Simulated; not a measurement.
Values are calculated unless marked as measured or tabulated.
Th, configuration [Rn] 6d2 7s2 (the NIST ground configuration).

Code: a radial shooting solver on a logarithmic mesh with Libxc functionals. Model: Dirac Kohn-Sham, LDA (Slater exchange, Perdew-Wang correlation), spin-unpolarised, spherical densities, point nucleus; open shells are shared between the two j in proportion to 2j + 1.

Energy parts (hartree):
total: -26523.0415
kinetic: 32162.1574
electron-nucleus: -68168.0054
Hartree: 9928.7542
exchange-correlation: -445.9477

Orbitals (lengths in bohr, moments of r in powers of bohr):
1s1/2: occ. 2; eigenvalue (hartree) -4032.687; <r> 0.01409; <1/r> 118.2; small-component weight 1.21e-01
2s1/2: occ. 2; eigenvalue (hartree) -747.0079; <r> 0.05845; <1/r> 29.73; small-component weight 2.84e-02
2p1/2: occ. 2; eigenvalue (hartree) -719.8458; <r> 0.04747; <1/r> 29.63; small-component weight 2.85e-02
2p3/2: occ. 4; eigenvalue (hartree) -593.7470; <r> 0.05743; <1/r> 22.21; small-component weight 2.43e-02
3s1/2: occ. 2; eigenvalue (hartree) -187.1610; <r> 0.1521; <1/r> 10.83; small-component weight 9.71e-03
3p1/2: occ. 2; eigenvalue (hartree) -174.8281; <r> 0.1431; <1/r> 10.73; small-component weight 9.67e-03
3p3/2: occ. 4; eigenvalue (hartree) -145.9501; <r> 0.1611; <1/r> 8.771; small-component weight 8.43e-03
3d3/2: occ. 4; eigenvalue (hartree) -126.2477; <r> 0.1390; <1/r> 8.677; small-component weight 8.33e-03
3d5/2: occ. 6; eigenvalue (hartree) -120.3209; <r> 0.1444; <1/r> 8.273; small-component weight 8.01e-03
4s1/2: occ. 2; eigenvalue (hartree) -47.01118; <r> 0.3317; <1/r> 4.638; small-component weight 3.49e-03
4p1/2: occ. 2; eigenvalue (hartree) -41.50118; <r> 0.3304; <1/r> 4.526; small-component weight 3.39e-03
4p3/2: occ. 4; eigenvalue (hartree) -34.04865; <r> 0.3667; <1/r> 3.848; small-component weight 2.91e-03
4d3/2: occ. 4; eigenvalue (hartree) -25.22164; <r> 0.3645; <1/r> 3.667; small-component weight 2.71e-03
4d5/2: occ. 6; eigenvalue (hartree) -23.84376; <r> 0.3755; <1/r> 3.525; small-component weight 2.59e-03
4f5/2: occ. 6; eigenvalue (hartree) -12.25342; <r> 0.3677; <1/r> 3.248; small-component weight 2.25e-03
4f7/2: occ. 8; eigenvalue (hartree) -11.90209; <r> 0.3732; <1/r> 3.195; small-component weight 2.20e-03
5s1/2: occ. 2; eigenvalue (hartree) -10.36353; <r> 0.6976; <1/r> 2.041; small-component weight 1.10e-03
5p1/2: occ. 2; eigenvalue (hartree) -8.26243; <r> 0.7282; <1/r> 1.928; small-component weight 1.00e-03
5p3/2: occ. 4; eigenvalue (hartree) -6.54358; <r> 0.8080; <1/r> 1.679; small-component weight 8.44e-04
5d3/2: occ. 4; eigenvalue (hartree) -3.47524; <r> 0.9139; <1/r> 1.454; small-component weight 6.58e-04
5d5/2: occ. 6; eigenvalue (hartree) -3.22287; <r> 0.9425; <1/r> 1.401; small-component weight 6.23e-04
6s1/2: occ. 2; eigenvalue (hartree) -1.68689; <r> 1.535; <1/r> 0.8668; small-component weight 2.70e-04
6p1/2: occ. 2; eigenvalue (hartree) -1.07961; <r> 1.717; <1/r> 0.7673; small-component weight 2.16e-04
6p3/2: occ. 4; eigenvalue (hartree) -0.78777; <r> 1.946; <1/r> 0.6647; small-component weight 1.70e-04
7s1/2: occ. 2; eigenvalue (hartree) -0.16786; <r> 4.047; <1/r> 0.3114; small-component weight 3.82e-05
6d3/2: occ. 0.8; eigenvalue (hartree) -0.12958; <r> 3.052; <1/r> 0.4242; small-component weight 6.89e-05
6d5/2: occ. 1.2; eigenvalue (hartree) -0.11030; <r> 3.226; <1/r> 0.4009; small-component weight 6.15e-05

The highest occupied level is 6d5/2 at -3.001 eV. Summed over all electrons, <r^2> = 109.9 bohr^2, which gives a Langevin (diamagnetic) susceptibility term of -87 x 10^-6 cm^3/mol.

Timing: the calculation behind this took 0.17 s (wall time) on one thread (processor not recorded).
